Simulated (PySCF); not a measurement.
## Successive ionisation energies of mendelevium

Calculated with PySCF 2.14, two-component X2C-1e (Gaussian nucleus, no Breit or QED terms), each ion in its own even-tempered basis; GMP2 freezes the deep shells of the larger ions and drops the highest virtual spinors; eV.

| ion | configuration | GHF (spin-free) | GHF (screened spin-orbit) | GMP2 (screened spin-orbit) | NIST | kind |
| --- | --- | --- | --- | --- | --- | --- |
| Md⁹¹⁺ | [Ne] | 32604.4 | 31057.5 | 31059.3 | 31000 ± 300 | theoretical |
| Md⁹²⁺ | [He] 2s2 2p5 | 33088.9 | 31532.8 | 31534.6 | 31500 ± 400 | theoretical |
| Md⁹³⁺ | [He] 2s2 2p4 | 33576.7 | 32050.7 | 32051.6 | 32000 ± 400 | theoretical |
| Md⁹⁴⁺ | [He] 2s2 2p3 | 34221.7 | 32533.2 | 32534.1 | 32500 ± 400 | theoretical |
| Md⁹⁵⁺ | [He] 2s2 2p2 | 34717.7 | 39540.0 | 39542.2 | 39500 ± 400 | theoretical |
| Md⁹⁶⁺ | [He] 2s2 2p1 | 35217.3 | 40195.5 | 40192.2 | 40100 ± 400 | theoretical |
| Md⁹⁷⁺ | [He] 2s2 | 41082.4 | 41082.4 | 41089.5 | 41000 ± 400 | theoretical |
| Md⁹⁸⁺ | [He] 2s1 | 41619.1 | 41619.1 | 41619.4 | 41548 ± 6 | theoretical |
| Md⁹⁹⁺ | 1s2 | 162625.4 | 162625.4 | 162628.7 | 162066 ± 7 | theoretical |
| Md¹⁰⁰⁺ | 1s1 | 165139.7 | 165139.7 | 165139.7 | 164764 ± 7 | theoretical |

Question: Where is the largest relative jump?

Answer: From Md⁹⁸⁺ to Md⁹⁹⁺: 41619.4 to 162628.7 eV, where the electron removed from 1s2 comes from a deeper shell or subshell.
